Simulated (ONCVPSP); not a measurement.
## revPBE ONCV dataset for polonium (Po), fully relativistic all-electron reference.

Input for ONCVPSP 4.0.1:

```
# ATOM AND REFERENCE CONFIGURATION
# atsym  z   nc   nv     iexc    psfile
  Po 84.00   13    2  -102130      upf
#
#   n    l    f
    1    0    2.00
    2    0    2.00
    2    1    6.00
    3    0    2.00
    3    1    6.00
    3    2   10.00
    4    0    2.00
    4    1    6.00
    4    2   10.00
    4    3   14.00
    5    0    2.00
    5    1    6.00
    5    2   10.00
    6    0    2.00
    6    1    3.50
#
# PSEUDOPOTENTIAL AND OPTIMIZATION
# lmax
    2
#
#   l,   rc,      ep,       ncon, nbas, qcut
    0    1.75    0.00    4    8    4.40
    1    2.15    0.00    5    8    4.00
    2    1.85    0.08    3    6    5.00
#
# LOCAL POTENTIAL
# lloc, lpopt,  rc(5),   dvloc0
    4    1    1.40    0.00
#
# VANDERBILT-KLEINMAN-BYLANDER PROJECTORs
# l, nproj, debl
    0    3    2.60
    1    3    2.10
    2    1    0.80
#
# MODEL CORE CHARGE
# icmod, fcfact, rcfact
    3    5.75    1.50
#
# LOG DERIVATIVE ANALYSIS
# epsh1, epsh2, depsh
   -2.00    5.00    0.02
#
# OUTPUT GRID
# rlmax, drl
    6.00    0.01
#
# TEST CONFIGURATIONS
# ncnf
    4
# nvcnf
#   n    l    f
    2
    6    0    2.00
    6    1    4.00
#
    2
    6    0    2.00
    6    1    3.00
#
    2
    6    0    2.00
    6    1    2.00
#
    2
    6    0    1.00
    6    1    4.00
#
```

Command:

```bash
oncvpspr.x < Po.dat > Po.out
```

Resulting log (shortened: citation, most of the input echo, consistency checks and plot data are left out):

```
[... start of the log left out ...]
    4    0    2.00    -3.4966395D+01
    4    1    6.00    -2.5196867D+01    -3.0229138D+01
    4    2   10.00    -1.6585015D+01    -1.7523720D+01
    4    3   14.00    -6.3873327D+00    -6.6069741D+00
    5    0    2.00    -6.4417110D+00
    5    1    6.00    -3.7807512D+00    -4.7767433D+00
    5    2   10.00    -1.3128723D+00    -1.4393367D+00
    6    0    2.00    -7.5842160D-01
    6    1    3.50    -3.0921460D-01    -4.0511116D-01

Reference configufation results
  iterations    25
  all-electron total energy (Ha)   -2.22480431D+04

Begin loop to  construct optimized pseudo wave functions
and semi-local pseudopoentials for all angular momenta

   Wellstate for l =  0  n =  8 kap= -1
     eigenvalue =   1.8416
     asymptotic potential =   2.3416
     half-point radius =  3.8424

   Wellstate for l =  0  n =  9 kap= -1
     eigenvalue =   4.4416
     asymptotic potential =   4.9416
     half-point radius =  3.5262

Calculating optimized projector #   1

 for l=   0

    Fraction of norm inside rc  0.353857
    Optimizing pswf for qcut=   4.40 a_B^-1,  ecut=   9.68 Ha
    Residual kinetic energy error=  1.64D-04 Ha
 ERROR pspot:  first pseudo wave function has node,          program will stop
 ERROR pspot: try changing psp parameters for this l
```

The run stopped because the optimised pseudo-wave of the first projector has a node, so the radial equation cannot be inverted for a potential.

The run took about 0.33 s on one core of a shared server CPU.
